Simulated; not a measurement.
A set of 12 reactions (ligand exchange), with CCSD(T)/CBS values in kJ/mol:

| reaction | ΔE |
| --- | --- |
| `[OH][Ga]([SH])[SiH2]F` + `O[SiH3]` → `[OH][Ga]([SH])[O][SiH3]` + `F[SiH3]` | -63.3 |
| `OB[SiH2][SiH2]F` + `[SiH3]S` → `OBS[SiH3]` + `F[SiH2][SiH3]` | -82.1 |
| `[SiH3][Al]([Cl])[Cl]` + `[NH2][GeH3]` → `[SiH3][NH][GeH3]` + `[Cl][AlH][Cl]` | -43.8 |
| `B[Se][SiH2][SiH3]` + `[NH2][AlH2]` → `[AlH2][NH][SiH2][SiH3]` + `B[SeH]` | 12.8 |
| `S[SiH](S)S` + H–F → `F[SiH](S)S` + H₂S | -73.6 |
| `[Cl][Sn]([Cl])([Cl])[Cl]` + H₂S → `[SH][Sn]([Cl])([Cl])[Cl]` + HCl | 15.9 |
| `[F][Zn][BH][SiH3]` + `NC(O)O` → `NC(O)O[SiH3]` + `[BH2][Zn][F]` | -90.0 |
| `CC[N](C)[Hf]([F])([F])[F]` + HCl → `[F][Hf]([F])([F])[Cl]` + `CCNC` | -88.1 |
| `N=C([SiH3])S` + `[OH][GeH]` → `[SiH3][O][GeH]` + `N=CS` | -99.3 |
| `F[Si](F)(I)I` + H–F → `F[Si](F)(F)I` + HI | -65.5 |
| `C[O][GeH]([F])[F]` + H–F → `[F][GeH]([F])[F]` + CH₃OH | -12.2 |
| `[SiH3]C1(Cl)[SiH2][SiH2]1` + `O[BH][AlH2]` → `[AlH2][BH]O[SiH3]` + `ClC1[SiH2][SiH2]1` | -61.0 |

Calculated with an electronic-structure code (gas phase, PBE0-D4/def2-TZVP geometries, no zero-point term in ΔE). CCSD(T)/CBS is the MP2 limit (def2-TZVPP, def2-QZVPP) plus CCSD(T) − MP2 in def2-TZVPP, frozen cores. This one scheme is used for every species. DFT in def2-TZVPP. B3LYP here is the variant with VWN-RPA as its local correlation; programs differ in this. Elements past krypton have def2 core potentials. For Ga, Ge, Hf, I, Se, Sn outer-core shells are correlated without core-valence functions, which leaves a few kJ/mol of doubt a bond. Scalar relativity is left out up to krypton. Each species was taken in one conformer, which may not be the lowest. Close contacts that the SMILES don't draw, and that count in the energies: H···Si 1.61 Å in `[SiH3]C1(Cl)[SiH2][SiH2]1`; H···Si 1.61 Å in `ClC1[SiH2][SiH2]1`.

Question: Give the mean, mean absolute and largest difference (level minus CCSD(T)/CBS, kJ/mol) for: PBE-D4, r2SCAN-D4, B3LYP-D4, ωB97X-V, PBE, r2SCAN, PBE0, B3LYP, MP2/def2-TZVPP, CCSD/def2-TZVPP, HF/def2-QZVPP, SCS-MP2/def2-QZVPP, HF/CBS(def2), CCSD/CBS(def2). (An estimate is asked.)

Answer: Computed: 
| level | mean | mean absolute | largest |
| --- | --- | --- | --- |
| PBE-D4 | 9.4 | 11.4 | 25.1 |
| r2SCAN-D4 | -0.8 | 4.9 | -10.1 |
| B3LYP-D4 | -1.7 | 3.5 | -6.9 |
| ωB97X-V | -2.7 | 4.3 | -8.8 |
| PBE | 7.0 | 10.6 | 26.4 |
| r2SCAN | -1.4 | 5.7 | -11.4 |
| PBE0 | 3.2 | 7.0 | 17.6 |
| B3LYP | -5.7 | 8.8 | -16.4 |
| MP2/def2-TZVPP | -2.6 | 4.8 | -12.0 |
| CCSD/def2-TZVPP | -4.8 | 5.5 | -16.5 |
| HF/def2-QZVPP | -20.7 | 23.0 | -34.6 |
| SCS-MP2/def2-QZVPP | -5.7 | 5.9 | -12.7 |
| HF/CBS(def2) | -20.9 | 23.2 | -34.9 |
| CCSD/CBS(def2) | -2.5 | 3.0 | -5.3 |

The largest T1 diagnostic in the set is 0.016, for `[F][Zn][BH][SiH3]` (customary mark 0.02).

CCSD(T)/CBS is a level of theory with its own doubt, and the functionals carry their triple-zeta basis error, so these figures describe this set and don't rank the functionals.

Wall times of runs on species here (2 to 16 atoms): PBE-D4/def2-TZVPP single point (44 runs), 0.2 to 5.5 s each on 2 to 4 threads, plus one NVIDIA H100 GPU for one of the runs; B3LYP-D4/def2-TZVPP single point (44 runs), 0.25 to 11 s each on 2 to 4 threads, plus one NVIDIA H100 GPU for one of the runs; wB97X-V/def2-TZVPP single point (44 runs), 0.4 to 19 s each on 2 to 4 threads, plus one NVIDIA H100 GPU for one of the runs; CCSD(T)/def2-QZVPP single point (13 runs), 0.75 s to 3.2 min each on 2 to 4 threads, plus one NVIDIA H100 GPU for 4 of the runs; MP2/def2-QZVPP single point (29 runs), 3.4 to 32 s each on 2 to 4 threads, plus one NVIDIA H100 GPU for one of the runs; PBE0-D4/def2-TZVP vibrational analysis (37 runs), 1.2 s to 3.5 min each on 2 to 4 threads, plus one NVIDIA H100 GPU for one of the runs. They ran on various AMD EPYC, Arm Neoverse and Intel Xeon processors (where recorded). Some hosts and some GPUs were shared with other jobs. The program was a development build.
